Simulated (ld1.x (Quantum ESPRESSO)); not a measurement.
## Scattering properties, ultrasoft potential for Cu

copper, ultrasoft, made with ld1.x (Quantum ESPRESSO) 7.5 (LDA (PZ), scalar-relativistic). Core [Ne], reference 3s2 3p6 3d10 4s0.75 4p0.25. Waves: 3s (bound): rcut 1.15, rcutus 1.40 bohr; 4s (bound): rcut 1.15, rcutus 1.40 bohr; 3p (bound): rcut 1.10, rcutus 1.30 bohr; 4p (bound): rcut 1.10, rcutus 1.30 bohr; 3d (bound): rcut 0.60, rcutus 0.75 bohr; 3d channel at -0.15 Ry: rcut 0.60, rcutus 0.75 bohr; 4f channel at 0.5 Ry: rc 1.25 bohr. Local part: the f channel. Core correction: Bessel-smoothed model core inside 0.75 bohr. Augmentation charge: built from norm-conserving waves at rcut, not smoothed further.

The phase is arctan(r·u′/u) with u = r·R(r), unwrapped; energies in Ry, scanned from -10 to 5 Ry. A pole is an energy at which the radial function vanishes at the test radius. The pseudo phase is shifted by a multiple of π to meet the all-electron one at the reference energy, and phase errors are pseudo minus all-electron; the curves can meet again beyond the range given. Levels narrower than the energy grid can be missing from the lists of poles.

Task: For each channel, where are the poles, and over which energies does the pseudopotential scatter like the atom?

Result:

| channel | radius (bohr) | reference energy (Ry) | poles, all-electron | poles, pseudo | unbroken range about the reference energy with phases within 0.05 rad | phase error 1 Ry above the reference energy (rad) |
| --- | --- | --- | --- | --- | --- | --- |
| s | 1.55 | -0.39 | -8.17 | -8.23 | not even at the reference energy | +0.501 |
| p | 1.55 | -0.08 | -4.93 | -4.99, 3.42 | not even at the reference energy | +0.205 |
| d | 1.55 | -0.43 | 0.45 | 0.38 | not even at the reference energy | -0.018 |
| f | 1.55 | 0.50 | none | none | the whole range | -0.004 |

A Bessel basis up to 400 Ry misses an occupied level by 4.83 Ry, so cutoffs and ghosts were not judged. Its overlap operator is not positive definite in a basis up to 400 Ry (lowest eigenvalue p -0.44), so the file is unfit for use: the generalised eigenproblem breaks down once the basis is large enough, and its test numbers describe a broken file. The potential misses its own reference levels by up to 1.3 eV, so it is not fit for use.

Phases in the f channel:

```
E (Ry)  all-electron  pseudo
-10.00         1.396   1.395
 -9.76         1.395   1.394
 -9.52         1.393   1.392
 -9.28         1.391   1.391
 -9.04         1.390   1.389
 -8.80         1.388   1.387
 -8.56         1.386   1.386
 -8.32         1.385   1.384
 -8.08         1.383   1.382
 -7.84         1.381   1.380
 -7.60         1.379   1.378
 -7.36         1.377   1.376
 -7.12         1.375   1.374
 -6.88         1.373   1.372
 -6.64         1.370   1.370
 -6.40         1.368   1.367
 -6.16         1.366   1.365
 -5.92         1.363   1.363
 -5.68         1.361   1.360
 -5.44         1.358   1.357
 -5.20         1.355   1.355
 -4.96         1.353   1.352
 -4.72         1.350   1.349
 -4.48         1.347   1.346
 -4.24         1.344   1.343
 -4.00         1.340   1.339
 -3.76         1.337   1.336
 -3.52         1.333   1.332
 -3.28         1.330   1.328
 -3.04         1.326   1.324
 -2.80         1.322   1.320
 -2.56         1.317   1.316
 -2.32         1.313   1.311
 -2.08         1.308   1.307
 -1.84         1.303   1.302
 -1.60         1.298   1.296
 -1.36         1.292   1.291
 -1.12         1.287   1.285
 -0.88         1.280   1.278
 -0.64         1.274   1.272
 -0.40         1.267   1.264
 -0.16         1.259   1.257
  0.08         1.252   1.249
  0.32         1.243   1.240
  0.56         1.234   1.231
  0.80         1.224   1.220
  1.04         1.213   1.210
  1.28         1.202   1.198
  1.52         1.189   1.185
  1.76         1.175   1.171
  2.00         1.160   1.155
  2.24         1.143   1.138
  2.48         1.125   1.119
  2.72         1.104   1.097
  2.96         1.081   1.073
  3.20         1.055   1.046
  3.44         1.026   1.015
  3.68         0.992   0.980
  3.92         0.953   0.939
  4.16         0.907   0.891
  4.40         0.854   0.835
  4.64         0.790   0.768
  4.88         0.715   0.688
```

Time and hardware: the calculation behind this took 2.4 s of wall time on one thread (processor not recorded).
